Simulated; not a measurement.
Two structures of CH₅BO₃, closed shell, reached by relaxing down either side of one saddle point (PBE0-D4/def2-TZVP). Energies are electronic, without zero-point energy. Program: an electronic-structure code. Basis: def2-TZVPP and def2-QZVPP. Cores are frozen in the correlated methods. Extrapolation: Hartree–Fock as exp(−7.88 √X), correlation as X^−2.97. First:

B1  (-0.602, -0.603, -0.161)
O2  (0.384, -0.201, 0.685)
C3  (1.108, 0.985, 0.423)
H4  (0.446, 1.854, 0.396)
O5  (-0.906, 0.130, -1.273)
O6  (-1.294, -1.754, 0.105)
H7  (1.636, 0.922, -0.532)
H8  (1.834, 1.112, 1.226)
H9  (-1.618, -0.267, -1.778)
H10  (-0.988, -2.177, 0.910)
(Å)

Second:

B1  (-2.150, -0.104, -0.058)
O2  (1.224, 0.046, 0.021)
C3  (2.420, 0.124, 0.071)
H4  (-3.345, -0.151, -0.081)
O5  (-1.526, 0.667, -0.990)
O6  (-1.504, -0.825, 0.900)
H7  (2.989, 0.745, -0.644)
H8  (3.004, -0.421, 0.834)
H9  (-0.565, 0.659, -0.913)
H10  (-0.545, -0.741, 0.859)
(Å)

(1) Which bonds change from the first to the second?

(2) Give the saddle point's structure and its height above each. (Judge from chemistry; the value comes from the calculation.)

T1 diagnostic: at most 0.016.

Results:

(1) CH₅BO₃ ([CH3][O][B]([OH])[OH]) → BH₃O₂ ([OH][BH][OH]) + CH₂O ([CH2][O]); bonds formed: B1–H4; bonds broken: B1–O2, C3–H4.

(2) The calculation gives: 348.4 kJ/mol above the first and 139.1 kJ/mol above the second (CCSD(T) at an estimated basis limit (MP2 extrapolated from triple and quadruple zeta, plus CCSD(T) − MP2 in triple zeta)).
```tsv
atom	x (Å)	y (Å)	z (Å)
B1	-0.6077	-0.0212	-0.0315
O2	1.1652	-0.6469	-0.1350
C3	1.2833	0.5320	0.2700
H4	-0.2635	1.0774	0.5003
O5	-0.9965	0.1990	-1.3325
O6	-1.1721	-0.8634	0.9032
H7	1.4815	1.3555	-0.4339
H8	1.5128	0.7476	1.3258
H9	-1.3377	-0.5864	-1.7643
H10	-1.0653	-1.7935	0.6977
```

Labels in which every atom is bracketed show which atoms are joined, not bond orders.

For scale, one of the runs: CCSD(T)/def2-TZVPP, 225 basis functions, launched by `dft run in.yaml --threads 4 --pin off --events-out ev --progress --plain --max-ram 9574MiB`. Hardware: 4 CPU threads of an AMD EPYC, shared host. Wall time 3.4 min; peak host memory 4 GiB.
